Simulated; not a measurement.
Input (CCSD(T)/def2-SVPD):

Input:
```yaml
crystal:
  periodic: [false, false, false]
  atoms:
    - {symbol: Ba, position_ang: [-0.00000000, -0.00000000, -0.28999881]}
    - {symbol: F, position_ang: [0.00000000, 0.00000000, 1.80443702]}
basis:
  gaussian:
    orbitals: def2-SVPD
total_charge: 1
magnetization: {spin_polarized: false}
correlation: {method: ccsd_t, electrons: outside_noble_gas}
output: {forces: true}
```

Output:

```
WARN dft: RAYON_NUM_THREADS=1 ignored (pool sized by the plan → 1); use --threads N
Functional definition: HF
integrals: 0.02 GiB planned
445 factors; integrals over basis functions are off by at most 7.7e-4 eV
mean field: 0.08 GiB planned
mean field evaluation 1: about -3371.1029 eV, gradient 8.6e1 eV
mean field evaluation 2: about -3371.1061 eV, gradient 8.6e1 eV
mean field evaluation 4: about -3383.9792 eV, gradient 6.5e0 eV
mean field evaluation 8: about -3384.0511 eV, gradient 1.3e-1 eV
mean field evaluation 16: about -3384.0403 eV, gradient 6.4e-1 eV
mean field -3384.05116388 eV, -124.3615864805 hartree, gradient 6.6e-6 eV, S^2 0.000000; 0 other end points of the search recorded, 0 dependent functions left out
5 core orbitals not correlated, not the lowest: weight in the atoms' cores, before any rotation towards them, 0.857 or more for the frozen orbitals, at most 0.121 for the correlated occupied ones
reference -3384.05116388 eV, -124.3615864805 hartree; 4, 4 occupied and 47, 47 virtual orbitals, 445 factors
densities: 0.10 GiB planned
second order -6.01844912 eV of doubles, -0.00000000 eV of singles
coupled cluster: 0.09 GiB planned
cycle   1  -5.73274737 eV  change    2.9e-1 eV  update   8.9e-2
cycle   2  -5.90126180 eV  change   -1.7e-1 eV  update   3.5e-2
cycle   3  -5.93310071 eV  change   -3.2e-2 eV  update   1.3e-2
cycle   4  -5.93471130 eV  change   -1.6e-3 eV  update   3.5e-3
cycle   5  -5.93192070 eV  change    2.8e-3 eV  update   8.7e-4
cycle   6  -5.93166901 eV  change    2.5e-4 eV  update   3.8e-4
cycle   7  -5.93188670 eV  change   -2.2e-4 eV  update   1.1e-4
cycle   8  -5.93189113 eV  change   -4.4e-6 eV  update   3.7e-5
cycle   9  -5.93187688 eV  change    1.4e-5 eV  update   1.3e-5
cycle  10  -5.93187743 eV  change   -5.5e-7 eV  update   4.3e-6
perturbative correction -0.13252830 eV, -0.0048703253 hartree
the calculation of the forces begins
Total energy: -3390.11556962 eV, -124.5844492805 hartree
Atom 0 at    -0.000000    -0.000000    -0.289999 Å, force    -0.000000     0.000000    -1.790353 eV/Å
Atom 1 at     0.000000     0.000000     1.804437 Å, force     0.000000    -0.000000     1.790353 eV/Å
Dipole moment:     0.000000     0.000000    -1.459412 e Å
```
